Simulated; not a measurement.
The numbers below are computed, except where a source is named.
The neodymium ion Nd14+, 46 electrons, occupied as [Kr] 4d10.

Level of theory: non-relativistic Kohn-Sham, PBE, spin-polarised, spherical densities, point nucleus; relativity is left out, which matters for an element this heavy (a radial shooting solver on a logarithmic mesh with Libxc functionals).

Energy parts (hartree):
part                       energy
total                  -9230.1248
kinetic                 9227.6510
electron-nucleus      -21401.3741
Hartree                 3148.5431
exchange-correlation    -204.9449

Orbitals (lengths in bohr, moments of r in powers of bohr; <r^-3> diverges for s and p1/2; r(max) is where P^2 peaks):
orbital  occ.  eigenvalue (hartree)  <r^-3>   r(max)
1s          2             -1521.230       -  0.01677
2s          2             -246.9025       -  0.09212
2p          6             -234.5279    7280  0.07181
3s          2             -61.36597       -   0.2584
3p          6             -55.96775    1447   0.2453
3d         10             -45.91208   243.3   0.1972
4s          2             -19.65630       -   0.5884
4p          6             -17.57083   334.9   0.5948
4d         10             -13.86977   49.19   0.6029

The highest occupied level is 4d at -377.42 eV. Virial ratio -V/T = 2.00027. The electron density at the nucleus is 1.533e+05 e/bohr^3.

Timing: the calculation behind this took 0.15 s (wall time) on one thread (processor not recorded).
